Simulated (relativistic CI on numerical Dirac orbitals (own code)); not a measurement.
Method of calculation: Dirac-Coulomb-Breit CI, KLI orbitals optimised for each configuration, model QED, unscaled Slater integrals (own radial code, finite nucleus).

The strongest absorption lines from the ground level of an ion, among the configurations computed and to levels below about 5130 eV (vacuum wavelength in Å, gf): 3.0139 (0.41), 3.5382 (1.3), 3.5896 (0.083), 3.8108 (5.5), 3.9650 (3), 4.2532 (0.39), 4.6659 (0.27), 4.8299 (0.18).

Question: Which ion is it?
A. Tl LIV
B. Rn LVII
C. Cm LXIX
D. Rn LIX

Answer: D. Rn LIX has 28 electrons and the ground level 3s2.3p6.3d10 1S_0; the strongest line goes to 3s2.3p6.3d9.4f 1P°_1. The pattern of lines fixes the number of electrons, and along that sequence the line energies rise steadily with the charge (about as its square where n changes within one kind of shell, about linearly where n is kept but much faster in heavy ions where fine structure, which grows about as Z⁴, sets the gap, and irregularly where shells cross), which fixes Z. Configurations outside the model, such as inner-shell arrays, can give stronger lines. At this charge energies of transitions that change n are usually good to better than 1 %, and those within a shell (Δn = 0) to a few per cent.

LS names give the leading component of a level, which can be under half, so a name can repeat, a term be missing and a line seem to break the LS rules.

The calculation behind this took 0.68 s on one thread (processor not recorded).
